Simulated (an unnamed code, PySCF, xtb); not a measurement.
Energy difference 5 R1 + R2 → P1 + P2 + 2 P3 + 2 P4, each structure at its B3LYP-D3(BJ)/def2-TZVP stationary point, reached from a drawn start (curvature not checked).
P1, CH4 (SMILES C) (charge 0, multiplicity 1, Z-matrix in Å and degrees):
```
C
H 1 1.0893
H 1 1.0893 2 109.47
H 1 1.0893 2 109.47 3 -120.00
H 1 1.0893 2 109.47 3 120.00
```
R1, H2 (SMILES [H][H]) (charge 0, multiplicity 1):
```xyz
2

H      0.0000     0.0000     0.3720
H      0.0000     0.0000    -0.3720
```
P2, H2O (SMILES O) (charge 0, multiplicity 1):
```xyz
3

O      0.000     0.000     0.390
H      0.000     0.765    -0.195
H      0.000    -0.765    -0.195
```
P3: HCl (SMILES Cl), charge 0, multiplicity 1.
P4: SiH4 (SMILES [SiH4]), charge 0, multiplicity 1.
R2, CH6Cl2OSi2 (SMILES C[Si](Cl)(Cl)O[SiH3]) (charge 0, multiplicity 1):
```xyz
12

Si    -0.72121     0.14621     0.46449
O      0.72338    -0.05375    -0.23117
Si     2.35492     0.10675    -0.04064
C     -2.07511    -0.37429    -0.67224
Cl    -0.93981     2.12811     0.98322
Cl    -0.77893    -0.95639     2.20396
H      2.80739    -0.72268     1.09634
H      2.98892    -0.35528    -1.29182
H      2.69013     1.52512     0.20688
H     -3.04728    -0.23757    -0.19845
H     -1.95822    -1.42700    -0.93428
H     -2.04426     0.22076    -1.58629
```

```json
[
 {"level": "GFN1-xTB", "reaction energy (kJ/mol)": "281.6", "minus MP2/CBS(cc-pV(T+d)Z, cc-pV(Q+d)Z) + ΔCCSD(T)/cc-pV(T+d)Z": "-34.5"},
 {"level": "HF/cc-pV(T+d)Z", "reaction energy (kJ/mol)": "257.5", "minus MP2/CBS(cc-pV(T+d)Z, cc-pV(Q+d)Z) + ΔCCSD(T)/cc-pV(T+d)Z": "-58.6"},
 {"level": "HF/cc-pV(Q+d)Z", "reaction energy (kJ/mol)": "257.6", "minus MP2/CBS(cc-pV(T+d)Z, cc-pV(Q+d)Z) + ΔCCSD(T)/cc-pV(T+d)Z": "-58.6"},
 {"level": "PBE-D4/def2-TZVPP", "reaction energy (kJ/mol)": "301.0", "minus MP2/CBS(cc-pV(T+d)Z, cc-pV(Q+d)Z) + ΔCCSD(T)/cc-pV(T+d)Z": "-15.2"},
 {"level": "BLYP/def2-TZVPP", "reaction energy (kJ/mol)": "266.1", "minus MP2/CBS(cc-pV(T+d)Z, cc-pV(Q+d)Z) + ΔCCSD(T)/cc-pV(T+d)Z": "-50.1"},
 {"level": "BLYP-D3(BJ)/def2-TZVPP", "reaction energy (kJ/mol)": "313.2", "minus MP2/CBS(cc-pV(T+d)Z, cc-pV(Q+d)Z) + ΔCCSD(T)/cc-pV(T+d)Z": "-2.9"},
 {"level": "BLYP-D4/def2-TZVPP", "reaction energy (kJ/mol)": "319.0", "minus MP2/CBS(cc-pV(T+d)Z, cc-pV(Q+d)Z) + ΔCCSD(T)/cc-pV(T+d)Z": "2.8"},
 {"level": "r2SCAN-D4/def2-TZVPP", "reaction energy (kJ/mol)": "331.1", "minus MP2/CBS(cc-pV(T+d)Z, cc-pV(Q+d)Z) + ΔCCSD(T)/cc-pV(T+d)Z": "14.9"},
 {"level": "B3LYP-D4/def2-TZVPP", "reaction energy (kJ/mol)": "312.6", "minus MP2/CBS(cc-pV(T+d)Z, cc-pV(Q+d)Z) + ΔCCSD(T)/cc-pV(T+d)Z": "-3.6"},
 {"level": "PBE0/def2-TZVPP", "reaction energy (kJ/mol)": "274.7", "minus MP2/CBS(cc-pV(T+d)Z, cc-pV(Q+d)Z) + ΔCCSD(T)/cc-pV(T+d)Z": "-41.5"},
 {"level": "BHLYP/def2-TZVPP", "reaction energy (kJ/mol)": "275.1", "minus MP2/CBS(cc-pV(T+d)Z, cc-pV(Q+d)Z) + ΔCCSD(T)/cc-pV(T+d)Z": "-41.1"},
 {"level": "BHLYP-D4/def2-TZVPP", "reaction energy (kJ/mol)": "312.4", "minus MP2/CBS(cc-pV(T+d)Z, cc-pV(Q+d)Z) + ΔCCSD(T)/cc-pV(T+d)Z": "-3.8"},
 {"level": "M06-2X/def2-TZVPP", "reaction energy (kJ/mol)": "348.5", "minus MP2/CBS(cc-pV(T+d)Z, cc-pV(Q+d)Z) + ΔCCSD(T)/cc-pV(T+d)Z": "32.3"},
 {"level": "CAM-B3LYP/def2-TZVPP", "reaction energy (kJ/mol)": "278.0", "minus MP2/CBS(cc-pV(T+d)Z, cc-pV(Q+d)Z) + ΔCCSD(T)/cc-pV(T+d)Z": "-38.2"},
 {"level": "CAM-B3LYP-D4/def2-TZVPP", "reaction energy (kJ/mol)": "302.3", "minus MP2/CBS(cc-pV(T+d)Z, cc-pV(Q+d)Z) + ΔCCSD(T)/cc-pV(T+d)Z": "-13.9"},
 {"level": "B2PLYP-D3(BJ)/def2-TZVPP", "reaction energy (kJ/mol)": "318.0", "minus MP2/CBS(cc-pV(T+d)Z, cc-pV(Q+d)Z) + ΔCCSD(T)/cc-pV(T+d)Z": "1.9"},
 {"level": "SCS-MP2/cc-pV(Q+d)Z", "reaction energy (kJ/mol)": "325.9", "minus MP2/CBS(cc-pV(T+d)Z, cc-pV(Q+d)Z) + ΔCCSD(T)/cc-pV(T+d)Z": "9.7"},
 {"level": "CCSD/cc-pV(T+d)Z", "reaction energy (kJ/mol)": "287.6", "minus MP2/CBS(cc-pV(T+d)Z, cc-pV(Q+d)Z) + ΔCCSD(T)/cc-pV(T+d)Z": "-28.6"},
 {"level": "CCSD(T)/cc-pV(D+d)Z", "reaction energy (kJ/mol)": "221.8", "minus MP2/CBS(cc-pV(T+d)Z, cc-pV(Q+d)Z) + ΔCCSD(T)/cc-pV(T+d)Z": "-94.4"},
 {"level": "MP2/CBS(cc-pV(T+d)Z, cc-pV(Q+d)Z) + ΔCCSD(T)/cc-pV(T+d)Z", "reaction energy (kJ/mol)": "316.2", "minus MP2/CBS(cc-pV(T+d)Z, cc-pV(Q+d)Z) + ΔCCSD(T)/cc-pV(T+d)Z": "0.0"}
]
```

 The comparison column counts from a level with limits of its own.

P less R. No zero-point or thermal terms. One arrangement of each flexible species, with no search for the lowest.

Correlated levels freeze the cores. CBS: X⁻³ extrapolation of the correlation energy, Hartree–Fock from the larger set.

Programs: the unnamed code with Gaussian orbitals; PySCF for M06-2X and the D3/D4 terms; xtb for the GFN methods. All values are computed, each at the level named.
